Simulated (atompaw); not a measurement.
# Building the PAW (atompaw) potential for aluminium (LDA (PW92), scalar-relativistic).

aluminium, PAW, made with atompaw 4.2.0.5 (LDA (PW92), scalar-relativistic). Core [He], reference 2s2 2p6 3s1 3p0 (charge +2). Waves: 2s (bound): rc 0.80 bohr; 3s (bound): rc 1.20 bohr; 2p (bound): rc 0.65 bohr; 3p (bound, empty): rc 1.20 bohr; 3d channel at -0.1 Ry: rc 1.20 bohr; 3d channel at 2.05 Ry: rc 1.20 bohr. Local part: troulliermartins scheme with l = 3 at -0.5 Ry, radius 0.85 bohr. Core correction: smooth core density matched at 1.20 bohr. Augmentation charge: sinc compensation charge, radius 0.95 bohr; PAW radius 1.20 bohr; waves and projectors: custom polynom gramschmidtortho.

All-electron outer shells of the reference configuration (LDA (PW92), scalar-relativistic, ld1.x):

```tsv
shell	level (eV)	outermost node (bohr)	outermost maximum (bohr)
2s	-128.15	0.17	0.50
2p	-90.38	–	0.43
3s	-23.93	0.79	1.91
3p	-17.39	0.80	2.19
```

Problem. Does the generator finish with these settings?

Solution. Yes, a potential is produced.

Problem. Estimate the cutoffs (Ry, on a coarse ladder) from which the occupation-weighted sum of valence levels, in a spherical-Bessel basis at the reference potential, stays within 10 and 1 mRy of its value at 400 Ry.

Solution. 230 Ry and over 300 Ry.

Problem. What does a ghost test show?

Solution. No extra level below or beside the all-electron valence levels (s, p, d, f tested).

Problem. Is the overlap operator S = 1 + Σ q|β⟩⟨β| positive definite (Bessel basis up to 400 Ry)?

Solution. Yes: its lowest eigenvalue is 0.49 (p channel).

Problem. Which valence shell sets the plane-wave cutoff?

Solution. 2p: its level needs 260 Ry to come within 1 mRy, against 70 Ry for 2s.

Time and hardware: the atompaw run behind this took 0.62 s (wall time) on one thread (processor not recorded).
